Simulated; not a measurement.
Gas-phase electronic energies from the program, PBE0-D4/def2-TZVP geometries. CCSD(T)/CBS is the MP2 limit (def2-TZVPP, def2-QZVPP) plus CCSD(T) − MP2 in def2-TZVPP, frozen cores. This one scheme is used for every species. Functionals use def2-TZVPP. One conformer a species, not always the lowest. Close contacts that the SMILES don't draw, and that count in the energies: Cl···Al 2.51 Å in `F[SiH]([AlH2])[AlH][Cl]`.

`F[SiH]([AlH2])[AlH][Cl]` + H₂O → `O[SiH](F)[AlH2]` + `[AlH2][Cl]`  (formal hydrolysis of the Si–Al bond)

```json
{"level": "CAM-B3LYP-D4", "ΔE (kJ/mol)": "-97.7"}
{"level": "B2PLYP", "ΔE (kJ/mol)": "-95.3"}
```

**Question.** What does CCSD(T)/CBS give? (An estimate is asked.)

**Answer.** The program gave: -80.2 kJ/mol. The listed levels differ from it by -17.5, -15.1 kJ/mol.

Largest T1 diagnostic among the species: 0.013.

From r2SCAN to r2SCAN0 (25 % exact exchange), in def2-TZVPP and without D4, ΔE moves by −4.4 kJ/mol. Leaving LDA and LC-ωPBE aside and taking each functional with its dispersion term where it has one, the values, not all of them listed here, spread over 47.8 kJ/mol, from CAM-B3LYP-D4 to PBE-D4. LDA lies +10.9 kJ/mol from PBE without D4.

CCSD(T)/CBS has its own doubt, a few kJ/mol and more with outer-core shells, so smaller differences from it don't rank the levels.

Wall-clock times of runs on species here (3 to 9 atoms): PBE-D4/def2-TZVPP single point (4 runs), 0.25 to 3.3 s each; PBE0-D4/def2-TZVP vibrational analysis (4 runs), 0.8 s to 2.7 min each. They ran on 2 to 4 threads of Arm Neoverse V1 or Arm Neoverse V2 (where recorded). Some hosts were shared, so the times are rough. The program was a development build.
